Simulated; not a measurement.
Reactions of `F[SiH](F)[SiH3]`.

Calculated with an electronic-structure code (gas phase, PBE0-D4/def2-TZVP geometries, no zero-point term in ΔE). CBS: MP2 limit from def2 TZ/QZ plus the TZ coupled-cluster correction, frozen cores. This one scheme is used for every species. No spin–orbit coupling; open shells (•) take unrestricted orbitals. Elements past krypton have def2 core potentials. For Ge, Te outer-core shells are correlated without core-valence functions, which leaves a few kJ/mol of doubt a bond. Scalar relativity is left out up to krypton. Each species was taken in one conformer, which may not be the lowest.

Problem. Order these by ΔE at CCSD(T)/CBS, lowest first. (Estimate.)
A. `F[SiH](F)[SiH3]` + `[OH]`• → `F[SiH](F)[SiH2]`• + H₂O
B. `F[SiH](F)[SiH3]` + `C=C[SiH2]S` → `C=C[SiH2]S[SiH](F)F` + SiH₄
C. `F[SiH](F)[SiH3]` + `CC[TeH]` → `CC([SiH3])[TeH]` + `F[SiH2]F`
D. `F[SiH](F)[SiH3]` + `CCBSC` → `CCBS[SiH3]` + `C[SiH](F)F`
E. `F[SiH](F)[SiH3]` + `CN[SiH](O)O` → `CN([SiH3])[SiH](O)O` + `F[SiH2]F`
F. `F[SiH](F)[SiH3]` + `NB(F)S` → `F[SiH2][SiH](F)F` + `NBS`
G. `F[SiH](F)[SiH3]` + `N[SiH2]S` → `N[SiH2]S[SiH3]` + `F[SiH2]F`
H. `F[SiH](F)[SiH3]` + `[NH2][GeH3]` → `F[SiH](F)[NH][GeH3]` + SiH₄

Solution. A (-136.7 kJ/mol), D (-128.2 kJ/mol), H (-105.8 kJ/mol), B (-86.6 kJ/mol), G (-76.5 kJ/mol), E (-61.6 kJ/mol), C (-12.2 kJ/mol), F (+5.7 kJ/mol).

Largest T1 diagnostic: 0.014, for `F[SiH](F)[SiH2]`•.

Wall-clock times of runs on species here (2 to 15 atoms): PBE0-D4/def2-TZVP relaxation (22 runs), 0.8 s to 2.6 min each on 2 to 4 threads, plus one NVIDIA H100 GPU for 2 of the runs; PBE0-D4/def2-TZVP vibrational analysis (14 runs), 0.8 s to 3.6 min each on 2 to 4 threads. They ran on various AMD EPYC, Arm Neoverse and Intel Xeon processors (where recorded). Some hosts and some GPUs were shared, and the program was a development build.
